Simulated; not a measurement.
Consider the formal exchange of groups at a B–C bond: `BC(=C)BO` + `C=C(F)Cl` → `C=C(F)BO` + `BC(=C)Cl`.

Calculated with an electronic-structure code (gas phase, PBE0-D4/def2-TZVP geometries, no zero-point term in ΔE). CCSD(T)/CBS adds triple-zeta CCSD(T) − MP2 to the extrapolated MP2 energy (def2 sets, frozen cores). DFT in def2-TZVPP. Each species was taken in one conformer, which may not be the lowest.

`BC(=C)BO`:

Cartesian coordinates in Å:
```
B 0.602 0.073 -1.360
C -0.202 0.190 -0.052
C -1.242 1.047 -0.026
B 0.121 -0.627 1.242
O 1.148 -1.504 1.297
H 1.544 -0.671 -1.458
H 0.305 0.725 -2.319
H -1.854 1.182 0.864
H -1.517 1.644 -0.893
H -0.533 -0.507 2.242
H 1.629 -1.551 0.463
```

`C=C(F)Cl`:

Cartesian coordinates in Å:
```
C 0.752 0.121 0.076
C -0.531 -0.099 -0.130
F -1.025 -0.388 -1.324
Cl -1.751 -0.053 1.067
H 1.441 0.066 -0.755
H 1.114 0.353 1.065
```

`C=C(F)BO`:

```xyz
9

C    -1.090    0.174   -1.128
C    -0.198   -0.310   -0.275
F     0.053   -1.648   -0.278
B     0.623    0.504    0.768
O     1.501   -0.118    1.578
H    -1.287    1.237   -1.123
H    -1.626   -0.456   -1.829
H     0.490    1.687    0.865
H     1.535   -1.069    1.422
```

`BC(=C)Cl`:

```xyz
8

B    -0.410   -1.228   -0.163
C     0.367    0.022    0.278
C     0.023    1.247   -0.134
Cl    1.734   -0.155    1.345
H    -0.104   -2.320    0.204
H    -1.340   -1.064   -0.896
H     0.556    2.144    0.164
H    -0.827    1.354   -0.798
```

```tsv
species	PBE energy (Eh)
`BC(=C)BO`	-204.54903
`C=C(F)Cl`	-637.13454
`C=C(F)BO`	-278.35856
`BC(=C)Cl`	-563.33206
```

(1) Work out ΔE.

Largest T1 diagnostic among the species: 0.014.

Results:

(1) ΔE = (-278.35856) + (-563.33206) − (-204.54903) − (-637.13454) = -0.00705 Eh = -4.4 kcal/mol. CCSD(T)/CBS gives -4.9 kcal/mol.

In def2-TZVPP, CCSD(T) changes the Hartree–Fock value by +0.9 kcal/mol (the triples alone add +0.1 kcal/mol) and MP2 changes it by +1.5 kcal/mol. At CCSD(T), def2-SVP lies +1.0 kcal/mol from the extrapolated value and def2-TZVPP +0.5 kcal/mol.

Wall times of runs on species here (6 to 11 atoms): PBE0-D4/def2-TZVPP single point (4 runs), 2.3 to 3.2 s each; CCSD(T)/def2-SVP single point (4 runs), 2.4 to 5 s each; PBE0-D4/def2-TZVP relaxation (4 runs), 21 to 27 s each; CCSD(T)/def2-TZVPP single point (4 runs), 21 s to 3.9 min each; PBE0-D4/def2-TZVP vibrational analysis (4 runs), 73 s to 2.2 min each. They ran on 2 threads of various Arm Neoverse and Intel Xeon processors (where recorded). Some hosts were shared, and the program was a development build.
